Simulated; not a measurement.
Reactions of CH6BNOSi (`BN=C(O)[SiH3]`).

Program: an electronic-structure code. Geometries: PBE0-D4/def2-TZVP. ΔE: electronic, gas phase. CCSD(T)/CBS is the MP2 limit (def2-TZVPP, def2-QZVPP) plus CCSD(T) − MP2 in def2-TZVPP, frozen cores. This one scheme is used for every species. Double bonds are as drawn, so ΔE can hold a change between cis and trans. For Ga, Mg outer-core shells are correlated without core-valence functions, which leaves a few kJ/mol of doubt a bond. Scalar relativity is left out up to krypton. One conformer a species, not always the lowest.

(1) Order these by ΔE at CCSD(T)/CBS, lowest first. (An estimate is asked.)
A. `B/N=C(/O)[SiH3]` + `CC(O)[SiH3]` → `BOC(C)[SiH3]` + `N=C(O)[SiH3]`
B. `B/N=C(/O)[SiH3]` + `C[SiH](O)F` → `BO[SiH](C)F` + `N=C(O)[SiH3]`
C. `B/N=C(/O)[SiH3]` + `[CH3][GaH2]` → `[BH2][GaH][CH3]` + `N=C(O)[SiH3]`
D. `B/N=C(/O)[SiH3]` + `BN(C)C` → `CN(C)B[SiH3]` + `BN=CO`
E. `B/N=C(/O)[SiH3]` + `OC(F)F` → `FC(F)O[SiH3]` + `BN=CO`
F. `B/N=C(/O)[SiH3]` + `CC(N)=O` → `BNC(C)=O` + `N=C(O)[SiH3]`
G. `B/N=C(/O)[SiH3]` + `C[S][Mg][OH]` → `C[S][Mg][O][SiH3]` + `BN=CO`
H. `B/N=C(/O)[SiH3]` + `NC=O` → `O=CN[SiH3]` + `BN=CO`

Largest T1 diagnostic: 0.016, for `NC=O`.

Answers

(1) G (-131.4 kJ/mol), E (-88.0 kJ/mol), H (-60.4 kJ/mol), A (-43.6 kJ/mol), B (-28.8 kJ/mol), F (-11.0 kJ/mol), D (+8.8 kJ/mol), C (+119.3 kJ/mol).

Wall-clock times of runs on species here (6 to 15 atoms): PBE0-D4/def2-TZVPP single point (19 runs), 0.3 to 6 s each on 2 to 4 threads; PBE0-D4/def2-TZVP vibrational analysis (15 runs), 7 s to 5 min each on 2 to 4 threads, plus one NVIDIA H100 GPU for one of the runs. They ran on various AMD EPYC, Arm Neoverse and Intel Xeon processors (where recorded). Some hosts and some GPUs were shared, and the program was a development build.
